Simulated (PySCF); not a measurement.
In(Cl)3(NH3) (Cl3H3InN), SMILES N.[Cl][In]([Cl])[Cl] (of its parts, which are bonded in the computed structure), neutral, multiplicity 1.

Geometry optimised at B3LYP-D3(BJ)/def2-SVP. The structure was generated by enumeration; whether it is a known compound was not checked. The def2 effective core potentials stand for the cores of In; spin–orbit coupling is left out.

The numbers are results of HF/def2-TZVP (PySCF), not measurements.

The molecule is in vacuum.

Computed frontier levels, gap, dipole moment and polarisability:
```yaml
highest_occupied_level: -12.05 eV
lowest_empty_level: 1.49 eV
orbital_gap: 13.54 eV
dipole_moment: 6.03 D
quadrupole, principal values (traceless, Buckingham form, about the centre of nuclear charge): -12.73, -12.73, 25.46 D·Å
mean_static_polarisability: 73.2 bohr³ (10.85 Å³)
polarisability_principal_values: 62.0, 78.8, 78.8 bohr³
```
